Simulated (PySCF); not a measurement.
Geometries of 3 isomers of C2H5ClO2Si, from PBE0-D3(BJ)/def2-SVP geometry optimisation, gas phase (PySCF). One conformer each, no zero-point energy, no frequencies.

Question: Which is lowest in electronic energy at this level?
A.
```xyz
11
angstrom
O      0.774    0.666   -0.967
Si    -0.449    0.607    0.136
O     -0.780   -0.932    0.742
C     -2.170   -0.904    0.388
C     -2.260    0.419   -0.402
Cl    -3.437    1.606    0.210
H      0.815   -0.030   -1.630
H     -0.126    1.665    1.118
H     -2.811   -0.883    1.285
H     -2.429   -1.793   -0.211
H     -2.452    0.277   -1.475
```
B.
```xyz
11
angstrom
C     -1.926    0.113    0.487
C     -0.599    0.277   -0.178
O     -0.377    0.939   -1.165
O      0.389   -0.398    0.424
Si     1.909   -0.207   -0.345
Cl     3.155   -1.364    0.811
H     -2.687    0.689   -0.050
H     -2.196   -0.953    0.507
H     -1.857    0.447    1.532
H      1.879   -0.774   -1.710
H      2.362    1.199   -0.257
```
C.
```xyz
11
angstrom
O      1.981    1.103    0.112
Si     0.460    0.709    0.591
O     -0.530   -0.091   -0.517
C     -1.493    0.968   -0.605
C     -0.857    2.050    0.288
Cl    -0.183    3.437   -0.631
H      2.020    1.765   -0.590
H      0.613    0.009    1.885
H     -1.627    1.297   -1.648
H     -2.469    0.636   -0.211
H     -1.497    2.453    1.082
```

Answer: B. That is `CC(=O)O[SiH2]Cl`, 30.8 kcal/mol below the next.

```csv
SMILES,atoms numbered as above,E (Eh),relative (kcal/mol),relative (kJ/mol),dipole (D)
CC(=O)O[SiH2]Cl,[CH3:1][C:2](=[O:3])[O:4][SiH2:5][Cl:6],-978.54144,0.0,0.0,1.58
O[Si@@H]1OC[C@@H]1Cl,[OH:1][Si@@H:2]1[O:3][CH2:4][C@@H:5]1[Cl:6],-978.49240,30.8,128.8,1.65
O[Si@@H]1OC[C@H]1Cl,[OH:1][Si@@H:2]1[O:3][CH2:4][C@H:5]1[Cl:6],-978.49033,32.1,134.2,2.27
```

As drawn, the lowest has a C=O bond and a C(=O)–O unit, which the highest lacks; the highest has a four-membered ring, an O–H bond and an Si–C bond, which the lowest lacks.

Run times: 3 timed runs behind this (PBE0-D3(BJ)/def2-SVP geometry optimisation; inputs of 11 atoms) took 20 to 60 s of wall time each, on one thread of various Arm Neoverse and Intel Xeon processors. The hosts were shared with other jobs.
